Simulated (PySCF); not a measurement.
BF2H3O2Si. Atoms are numbered in the order given.

```xyz
9

Si    -0.8549    -0.2648    -0.2228
F     -1.0601    -1.0341     1.2089
F     -1.7261     1.1042    -0.1316
B      1.1342     0.1029    -0.2669
O      1.8807    -0.1989     0.8315
O      1.7214     0.6338    -1.3648
H     -1.4784    -1.1023    -1.2776
H      1.3582    -0.5804     1.5505
H      2.6752     0.7654    -1.2481
```
Charge 0, spin multiplicity 1.

Coordinates come from a B3LYP-D3(BJ)/def2-SVP optimisation. The structure was generated by enumeration, and PubChem lists no compound with its InChIKey, so it may never have been made. The values are those of a single conformer.

Calculation: PySCF with M06-2X/def2-TZVP.

Atomic charges (e):

```tsv
atom	Mulliken	Löwdin	IAO	meta-Löwdin
Si1	0.67	0.22	1.36	1.22
F2	-0.36	-0.03	-0.56	-0.53
F3	-0.34	-0.01	-0.55	-0.51
B4	0.19	-0.97	0.26	0.25
O5	-0.41	0.19	-0.56	-0.52
O6	-0.42	0.19	-0.55	-0.52
H7	-0.03	-0.03	-0.16	-0.12
H8	0.36	0.22	0.39	0.37
H9	0.33	0.22	0.37	0.35
```

Computed Mayer and Wiberg (Löwdin basis) orders of the bonds:
| bond | Mayer | Wiberg |
|---|---|---|
| Si1–F2 | 1.00 | 1.63 |
| Si1–F3 | 1.05 | 1.68 |
| Si1–B4 | 0.94 | 0.99 |
| B4–O5 | 1.30 | 2.03 |
| B4–O6 | 1.34 | 2.05 |
| Si1–H7 | 0.95 | 0.92 |
| O5–H8 | 0.86 | 0.93 |
| O6–H9 | 0.86 | 0.93 |
